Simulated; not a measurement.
Intended: C2H7O (SMILES CC[OH2+]), charge +1, singlet, at a GFN2-xTB geometry, the program with CCSD/STO-3G.

Here is a job for the program.
Input:
```yaml
crystal:
  periodic: [false, false, false]
  atoms:
    - {symbol: C, position_ang: [1.19583758, 0.44969545, 0.01635498]}
    - {symbol: C, position_ang: [0.11244085, -0.58985777, -0.10810486]}
    - {symbol: O, position_ang: [-1.23887289, 0.00688410, 0.06505552]}
    - {symbol: H, position_ang: [2.16079891, -0.03208078, -0.11694929]}
    - {symbol: H, position_ang: [1.10785954, 1.21818296, -0.74879306]}
    - {symbol: H, position_ang: [1.19800139, 0.91487790, 0.99990230]}
    - {symbol: H, position_ang: [0.18900047, -1.36284552, 0.65772566]}
    - {symbol: H, position_ang: [0.09877132, -1.05924675, -1.09266312]}
    - {symbol: H, position_ang: [-1.38731690, 0.69064509, -0.62525076]}
    - {symbol: H, position_ang: [-1.30580219, 0.41636824, 0.95608340]}
basis:
  gaussian:
    orbitals: STO-3G
total_charge: 2
correlation: {method: ccsd}
```

What the program printed (banner, timings and long lists left out):

```
Functional definition: HF
307 factors; integrals over basis functions are off by at most 4.3e-5 eV
mean field evaluation 1: about -4129.7740 eV, gradient 2.2e1 eV
mean field evaluation 2: about -4129.9231 eV, gradient 2.2e1 eV
mean field evaluation 4: about -4131.6517 eV, gradient 1.6e0 eV
mean field evaluation 8: about -4131.7399 eV, gradient 2.4e-1 eV
mean field evaluation 16: about -4131.7414 eV, gradient 4.0e-1 eV
mean field evaluation 32: about -4131.7401 eV, gradient 3.2e-2 eV
mean field evaluation 64: about -4131.4339 eV, gradient 2.4e0 eV
mean field evaluation 96: about -4131.4138 eV, gradient 3.4e0 eV
mean field evaluation 128: about -4131.6416 eV, gradient 2.3e-2 eV
mean field evaluation 160: about -4127.5029 eV, gradient 1.2e0 eV
mean field evaluation 192: about -4131.4132 eV, gradient 6.6e-2 eV
mean field evaluation 224: about -4128.6249 eV, gradient 8.4e0 eV
mean field evaluation 256: about -4131.4492 eV, gradient 1.4e-1 eV
mean field evaluation 288: about -4126.7462 eV, gradient 1.3e0 eV
mean field evaluation 320: about -4131.4759 eV, gradient 2.2e-1 eV
mean field -4131.74272292 eV, -151.8387444714 hartree, gradient 2.8e-6 eV, S^2 0.750000; 17 other end points of the search recorded, 0 dependent functions left out
mean field evaluation 352: about -4131.8206 eV, gradient 1.1e-1 eV
mean field evaluation 384: about -4131.6326 eV, gradient 1.2e0 eV
determinant -4131.74272292 eV, -151.8387444714 hartree, with singles and doubles -4137.11402720 eV, -152.0361362629 hartree
determinant -4131.74015627 eV, -151.8386501490 hartree, with singles and doubles -4137.12846065 eV, -152.0366666825 hartree
determinant -4131.64162221 eV, -151.8350290891 hartree, with singles and doubles -4137.16179947 eV, -152.0378918615 hartree
determinant -4131.62767751 eV, -151.8345166307 hartree, with singles and doubles -4137.13629807 eV, -152.0369547024 hartree
determinant -4131.47407628 eV, -151.8288718897 hartree, with singles and doubles -4136.71451349 eV, -152.0214544051 hartree
determinant -4131.47320667 eV, -151.8288399321 hartree, with singles and doubles -4136.72414600 eV, -152.0218083932 hartree
determinant -4131.43247369 eV, -151.8273430228 hartree, with singles and doubles -4136.71128995 eV, -152.0213359419 hartree
determinant -4131.41324600 eV, -151.8266364181 hartree, with singles and doubles -4137.05131544 eV, -152.0338316481 hartree
determinant -4131.74272292 eV, -151.8387444714 hartree, with singles and doubles -4137.12646390 eV, -152.0365933034 hartree
determinant -4131.74015627 eV, -151.8386501490 hartree, with singles and doubles -4137.12735732 eV, -152.0366261357 hartree
determinant -4131.64162221 eV, -151.8350290891 hartree, with singles and doubles -4137.19717549 eV, -152.0391919064 hartree
determinant -4131.62767751 eV, -151.8345166307 hartree, with singles and doubles -4137.19883079 eV, -152.0392527376 hartree
determinant -4131.47407628 eV, -151.8288718897 hartree, with singles and doubles -4136.65834501 eV, -152.0193902513 hartree
determinant -4131.47320667 eV, -151.8288399321 hartree, with singles and doubles -4136.65877396 eV, -152.0194060152 hartree
determinant -4131.43247369 eV, -151.8273430228 hartree, with singles and doubles -4136.66828415 eV, -152.0197555080 hartree
determinant -4131.41324600 eV, -151.8266364181 hartree, with singles and doubles -4137.18550175 eV, -152.0387629042 hartree
3 core orbitals not correlated
reference -4131.64162221 eV, -151.8350290891 hartree; 10, 9 occupied and 9, 10 virtual orbitals, 307 factors
second order -4.19626663 eV of doubles, -0.03306017 eV of singles
cycle   1  -5.55554959 eV  change    3.7e-6 eV  update   2.4e-6
Total energy: -4137.19717180 eV, -152.0391917706 hartree
```

Problem. Find the mistake and give the fix.

Solution. The charge was typed as 2. The run ends without an error, but with the wrong result: -152.03919 Eh against -152.71618 Eh for the correct input (424.8 kcal/mol). Signs: <S^2> 0.75 in place of 0.00. Mend: total_charge 1.
```diff
     orbitals: STO-3G
-total_charge: 2
+total_charge: 1
+magnetization: {spin_polarized: false}
 correlation: {method: ccsd}
```
